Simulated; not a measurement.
Task: Coulomb parameter of the 5d shell of the lutetium ion Lu+ in the model configuration [Xe] 4f14 5d0.5 6s1.5, as a second difference U = [E(n + 0.25) + E(n - 0.25) - 2 E(n)] / (0.25)^2 with all orbitals relaxed. "Bare": the charge of the atom changes with n. "Screened": the 6s shell takes up the change at fixed total charge, which measures U(5d,5d) + U(6s,6s) - 2 U(5d,6s). All-electron calculation, scalar-relativistic Kohn-Sham, r2SCAN, spin-unpolarised, spherical densities, finite nucleus; meta-GGA in the generalised Kohn-Sham scheme; Fermi nuclear charge, rms radius 5.37 fm. Program: a radial shooting solver on a logarithmic mesh with Libxc functionals. Estimate both.

Result: U(bare) = 8.200 eV, U(screened by 6s) = 0.295 eV, against the Slater integral F0(5d,5d) = 10.293 eV with frozen orbitals.

Timing: 5 timed runs behind this took 0.16 s of wall time each, on one thread of Arm Neoverse V2. The hosts were shared, so the times are rough.
